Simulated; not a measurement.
Task: The table gives one normalised radial function P(r) = r R(r) (large component) of Pu26+ in [Xe] 4f14 (r in bohr). All-electron calculation, Dirac Kohn-Sham, BLYP, spin-unpolarised, spherical densities, finite nucleus; Fermi nuclear charge, rms radius 5.8948 fm. Program: a radial shooting solver on a logarithmic mesh with Libxc functionals.

| r | P |
|---|---|
| 0.001745 | 0.2343 |
| 0.002272 | 0.2657 |
| 0.002935 | 0.2935 |
| 0.003821 | 0.3149 |
| 0.004976 | 0.3224 |
| 0.006479 | 0.3069 |
| 0.008437 | 0.2576 |
| 0.0109 | 0.1679 |
| 0.01419 | 0.0278 |
| 0.01848 | -0.1521 |
| 0.02406 | -0.3385 |
| 0.03133 | -0.4666 |
| 0.0408 | -0.4483 |
| 0.0527 | -0.2252 |
| 0.06862 | 0.1882 |
| 0.08936 | 0.5870 |
| 0.1164 | 0.6380 |
| 0.1515 | 0.1373 |
| 0.1973 | -0.6374 |
| 0.2548 | -0.9539 |
| 0.3318 | -0.3261 |
| 0.4321 | 0.8602 |
| 0.5626 | 1.5706 |
| 0.7326 | 1.3077 |
| 0.954 | 0.6019 |
| 1.232 | 0.1548 |
| 1.605 | 0.0183 |
| 2.089 | 0.0008 |

Which n and l does it have? It may be an empty orbital.

Result: n = 5, l = 0: the number of nodes gives n - l - 1 = 4, the rise at small r points to l (this Dirac orbital starts outside the nucleus as r^gamma with gamma = sqrt((l + 1)^2 - (Z/c)^2) = 0.73; the j = 1/2 orbital of l + 1 starts with the same power, but with a smaller coefficient, and then steepens), and the extent must fit the shell. The curve is that of 5s1/2. 5s1/2: eigenvalue -939.17 eV, 4 radial nodes at r = 0.0148, 0.0614, 0.159, 0.358 bohr, <r> = 0.606 bohr, 90 % of the charge inside 0.847 bohr.

Cost: the calculation behind this took 0.14 s of wall time on one thread (processor not recorded).
